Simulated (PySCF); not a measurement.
The PySCF input:
```python
from pyscf import gto, scf, dft, solvent

mol = gto.M(
    atom='''
Sb    0.89251984    0.56902897    0.44334200
I    -0.72043976    1.24641745   -1.57860487
I    -0.13840008   -1.79397363    1.15199275
''',
    basis='def2-svp',
    ecp={'I': 'def2-svp', 'Sb': 'def2-svp'},
    charge=1,
    verbose=4,
)

mf = dft.RKS(mol)
mf.xc = 'b3lyp'
mf = mf.PCM()
mf.with_solvent.method = 'IEF-PCM'
mf.with_solvent.eps = 78.3553
mf.kernel()
```

Task: What Mulliken (on the basis functions themselves) charges in atom order does PySCF with B3LYP/def2-SVP, IEF-PCM(water) give?

Result: Sb1 0.87, I2 0.06, I3 0.06

Task: Give the HOMO energy at the level B3LYP/def2-SVP, IEF-PCM(water).

Result: -8.10 eV

Task: What nuclear repulsion energy does B3LYP/def2-SVP, IEF-PCM(water) give?

Result: 307.7295 Eh

Task: What total energy does B3LYP/def2-SVP, IEF-PCM(water) give?

Result: -835.7933 Eh
